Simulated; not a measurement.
Input (RI-MP2/def2-QZVPP): A basis named .json is the Basis Set Exchange file of that set.

Input:
```yaml
crystal:
  periodic: [false, false, false]
  atoms:
    - {symbol: Se, position_ang: [-0.00000000, -0.00000000, -0.04223725]}
    - {symbol: H, position_ang: [0.00000000, 0.00000000, 1.43606647]}
basis:
  gaussian:
    orbitals: def2-QZVPP.json
    fitting: {mean_field: def2-universal-jkfit, correlation: def2-QZVPP-RIFIT.json}
total_charge: -1
magnetization: {spin_polarized: false}
correlation: {method: mp2, electrons: outside_noble_gas}
```

Output:

```
WARN dft: RAYON_NUM_THREADS=1 ignored (pool sized by the plan → 1); use --threads N
Functional definition: HF
integrals: 0.04 GiB planned
284 factors; integrals over basis functions are off by at most 2.4e0 eV
354 factors; integrals over basis functions are off by at most 1.2e1 eV
mean field: 0.20 GiB planned
mean field evaluation 1: about -65320.4168 eV, gradient 1.4e1 eV
mean field evaluation 2: about -65320.8110 eV, gradient 9.6e0 eV
mean field evaluation 4: about -65320.8885 eV, gradient 5.2e-1 eV
mean field evaluation 8: about -65320.8900 eV, gradient 1.3e-6 eV
mean field -65320.88997132 eV, -2400.4984303564 hartree, gradient 1.3e-6 eV, S^2 0.000000; 0 other end points of the search recorded, 0 dependent functions left out
14 core orbitals not correlated
reference -65320.88997132 eV, -2400.4984303564 hartree; 4, 4 occupied and 101, 101 virtual orbitals, 354 factors
second order -5.00926268 eV of doubles, -0.00000000 eV of singles
Total energy: -65325.89923400 eV, -2400.6825173646 hartree
```
